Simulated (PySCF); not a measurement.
First hyperpolarisability: SMILES S=CC1=CC=CO1, C5H4OS

Geometry:
```csv
atom,x (Å),y (Å),z (Å)
S1,2.945,1.127,0.584
C2,1.961,-0.080,0.101
C3,0.534,-0.030,0.059
C4,-0.393,0.943,0.378
C5,-1.667,0.384,0.121
C6,-1.429,-0.889,-0.336
O7,-0.120,-1.144,-0.376
H8,2.373,-1.045,-0.234
H9,-0.147,1.934,0.751
H10,-2.640,0.853,0.252
H11,-2.089,-1.692,-0.657
```

Theory: PySCF 2.14.0, quadratic response B3LYP/def2-SVPD first hyperpolarisability, Taylor convention, gas phase. Geometry: PBE0-D3(BJ)/def2-SVP.

Question: What is the first hyperpolarisability, and how does it disperse?

Answer: In 10⁻³⁰ esu, Taylor convention; the vector part is βᵢ = ⅓ Σⱼ (βᵢⱼⱼ + βⱼᵢⱼ + βⱼⱼᵢ); β∥ is 3/5 of the vector part along the dipole, the dipole points from − to +:
| process | λ (nm) | β vector norm | β∥ | β HRS | depolarisation ratio |
| --- | --- | --- | --- | --- | --- |
| static β(0;0,0) | ∞ | 9.78 | 5.86 | 3.97 | 5.36 |
| second harmonic β(−2ω;ω,ω) | 1907 | 11.22 | 6.73 | 4.56 | 5.32 |
| Pockels β(−ω;ω,0) | 1907 | 10.22 | 6.13 | – | – |
| Pockels β(−ω;ω,0) | 1064 | 11.34 | 6.79 | – | – |

Second harmonics within 0.3 eV of the first excitation or beyond it are left out.

Question: Which lowest excitations, dipole and polarisabilities go with it?

Answer: S1 2.10 eV (f = 0.000); S2 3.92 eV (f = 0.463); S3 5.02 eV (f = 0.006); dipole 3.86 D; isotropic α 93.6 au static, 94.5 au at 1907 nm, 96.5 au at 1064 nm, 97.3 au at 953.5 nm.

The PySCF run behind this (11 atoms in its input) took 23 s of wall time on one thread of Arm Neoverse V1, with a peak memory of 0.62 GiB. The host was shared with other jobs.
